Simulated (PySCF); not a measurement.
**NQR parameters of SMILES [CH3][In]([CH3])([CH3])<-[OH2], C3H11InO**

Geometry:
```json
{"atom": "In1", "x (Å)": "-0.092", "y (Å)": "0.071", "z (Å)": "-0.338"}
{"atom": "O2", "x (Å)": "0.189", "y (Å)": "0.131", "z (Å)": "2.098"}
{"atom": "H3", "x (Å)": "1.137", "y (Å)": "0.127", "z (Å)": "2.281"}
{"atom": "H4", "x (Å)": "-0.136", "y (Å)": "-0.715", "z (Å)": "2.432"}
{"atom": "C5", "x (Å)": "2.070", "y (Å)": "0.175", "z (Å)": "-0.641"}
{"atom": "H6", "x (Å)": "2.301", "y (Å)": "0.172", "z (Å)": "-1.718"}
{"atom": "H7", "x (Å)": "2.591", "y (Å)": "-0.688", "z (Å)": "-0.195"}
{"atom": "H8", "x (Å)": "2.494", "y (Å)": "1.101", "z (Å)": "-0.221"}
{"atom": "C9", "x (Å)": "-1.324", "y (Å)": "1.834", "z (Å)": "-0.647"}
{"atom": "H10", "x (Å)": "-1.537", "y (Å)": "1.963", "z (Å)": "-1.720"}
{"atom": "H11", "x (Å)": "-0.812", "y (Å)": "2.741", "z (Å)": "-0.293"}
{"atom": "H12", "x (Å)": "-2.286", "y (Å)": "1.744", "z (Å)": "-0.120"}
{"atom": "C13", "x (Å)": "-1.024", "y (Å)": "-1.905", "z (Å)": "-0.220"}
{"atom": "H14", "x (Å)": "-1.852", "y (Å)": "-1.917", "z (Å)": "0.508"}
{"atom": "H15", "x (Å)": "-0.300", "y (Å)": "-2.688", "z (Å)": "0.055"}
{"atom": "H16", "x (Å)": "-1.453", "y (Å)": "-2.180", "z (Å)": "-1.196"}
```

Calculated values (PySCF 2.14 with density-fitted X2C routines): field gradients with picture change, PBE0/pcSseg-1 (x2c-TZVPall-2c with s functions decontracted on In), spin–orbit X2C-1e with SNSO screening, no solvent, Gaussian nuclear model, PBE0-D3(BJ)/def2-SVP geometry.

Quadrupole moments (barn): 115In 0.77, 17O -0.02558.

**Question.** Give Vzz, the asymmetry η and eQq/h.

**Answer.** 
```json
{"nucleus": "115In", "atoms": "In1", "Vzz (au)": "5.875", "η": "0.06", "eQq/h (MHz)": "1063.0"}
{"nucleus": "17O", "atoms": "O2", "Vzz (au)": "-1.716", "η": "0.78", "eQq/h (MHz)": "10.31"}
```

**Question.** What do the heavy atoms' gradients become without picture change?

**Answer.** 
| atoms | with picture change | without |
| --- | --- | --- |
| In1 | 5.875 | 6.437 |

Vzz in au. Without picture change the untransformed operator acts on decoupled orbitals, whose amplitude near the nucleus is too large.

Run time: the PySCF run behind this (16 atoms in its input) took 2.8 min of wall time on one thread of AMD EPYC 7R43, with a peak memory of 1.4 GiB. The host was shared with other jobs, which can slow a run.
